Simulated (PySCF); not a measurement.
Isomers of CH6N2Si. Gas-phase values, no solvent. One relaxed conformer stands for each flexible species; it need not be the lowest. Strings in code marks are SMILES.

The S1–T1 gap (TDA) from two functionals at the same geometries (PBE0-D4/def2-TZVP), both in PySCF: PBE-D3(BJ)/def2-TZVP and B3LYP-D3(BJ)/def2-TZVP. B3LYP has the VWN-RPA correlation part, as in Gaussian. Excitations are Tamm–Dancoff values on a coarser integration grid. The basis has no diffuse functions, so Rydberg states are missing or too high.

```
species        PBE-D3(BJ)/def2-TZVP (eV)
-------------  -------------------------
`N/[SiH]=C\N`                       2.26
`N[SiH2]N=C`                        0.59
`N1CN[SiH2]1`                       0.21
```

### Question
What does B3LYP-D3(BJ)/def2-TZVP give for each?

### Answer

- `N/[SiH]=C\N`: 2.54
- `N[SiH2]N=C`: 0.62
- `N1CN[SiH2]1`: 0.23
Over these rows, drawn at random from the members with no instability flagged (it was tested for open shells, ions and some series alone), PBE minus B3LYP-D3(BJ): mean -0.11 eV, from -0.28 eV to -0.03 eV.
